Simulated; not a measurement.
Reaction (ligand exchange at a B–C bond): `BCC(B)O` + `N[SiH]1CN1` → `BN[SiH]1CN1` + `BCCO`

Calculated with an electronic-structure code (gas phase, PBE0-D4/def2-TZVP geometries, no zero-point term in ΔE). CCSD(T)/CBS adds triple-zeta CCSD(T) − MP2 to the extrapolated MP2 energy (def2 sets, frozen cores). Functionals use def2-TZVPP. B3LYP here is the variant with VWN-RPA as its local correlation; programs differ in this. One conformer a species, not always the lowest.

`BCC(B)O`:

```xyz
13

B     1.739    0.335   -0.729
C     0.234    0.563   -0.435
C    -0.394   -0.312    0.688
B    -1.895    0.017    0.494
O    -0.102   -1.680    0.500
H     2.359   -0.580   -0.259
H     2.316    1.078   -1.469
H    -0.248    0.333   -1.406
H     0.040    1.633   -0.286
H     0.005    0.048    1.647
H    -2.596   -0.720   -0.133
H    -2.311    1.072    0.875
H     0.854   -1.787    0.513
```

`N[SiH]1CN1`:

```xyz
10

N     1.724    0.209   -0.669
Si    0.300   -0.471   -0.052
C    -1.047    0.324    0.893
N    -1.182    0.136   -0.598
H     1.798    1.178   -0.930
H     2.616   -0.243   -0.566
H     0.553   -1.915    0.159
H    -1.679   -0.305    1.523
H    -1.063    1.366    1.208
H    -2.020   -0.281   -0.968
```

`BN[SiH]1CN1`:

```xyz
12

B     1.312   -0.040    2.090
N     0.226    0.204    1.240
Si    0.203   -0.029   -0.471
C    -1.241   -0.556   -1.452
N    -0.902    0.908   -1.357
H     1.200    0.148    3.266
H     2.339   -0.437    1.616
H    -0.632    0.543    1.653
H     1.574   -0.327   -0.928
H    -2.214   -0.812   -1.037
H    -1.058   -1.041   -2.411
H    -0.808    1.438   -2.209
```

`BCCO`:

Z-matrix (Å, degrees):
```
C
C 1 1.515
B 1 1.550 2 117.8
H 1 1.099 2 111.5 3 -130.0
H 1 1.107 2 108.9 3 116.3
O 2 1.413 1 113.7 3 -169.3
H 2 1.092 1 109.9 3 -51.2
H 2 1.099 1 109.9 3 66.1
H 3 1.199 1 121.5 2 13.5
H 3 1.197 1 120.0 2 -169.4
H 6 0.961 2 108.3 1 -59.4
```

```json
{"species": "`BCC(B)O`", "B3LYP energy (Eh)": "-205.98334"}
{"species": "`N[SiH]1CN1`", "B3LYP energy (Eh)": "-440.81196"}
{"species": "`BN[SiH]1CN1`", "B3LYP energy (Eh)": "-466.30216"}
{"species": "`BCCO`", "B3LYP energy (Eh)": "-180.54968"}
```

Problem. Work out ΔE.

Solution. ΔE = (-466.30216) + (-180.54968) − (-205.98334) − (-440.81196) = -0.05654 Eh = -35.5 kcal/mol. CCSD(T)/CBS gives -34.1 kcal/mol.

Largest T1 diagnostic among the species: 0.013.

In def2-TZVPP, CCSD(T) changes the Hartree–Fock value by +1.3 kcal/mol (the triples alone add +0.0 kcal/mol) and MP2 changes it by +1.3 kcal/mol.

Wall-clock times of runs on species here (10 to 13 atoms): PBE0-D4/def2-TZVPP single point (4 runs), 1.6 to 3.2 s each on 2 to 4 threads; PBE0-D4/def2-TZVP relaxation (4 runs), 23 to 81 s each on 2 to 4 threads; PBE0-D4/def2-TZVP vibrational analysis (2 runs), 74 to 80 s each on 2 threads; CCSD(T)/def2-TZVPP single point (4 runs), 29 s to 2.8 min each on 2 to 4 threads. They ran on various Arm Neoverse and Intel Xeon processors. The hosts were shared with other jobs. The program was a development build.
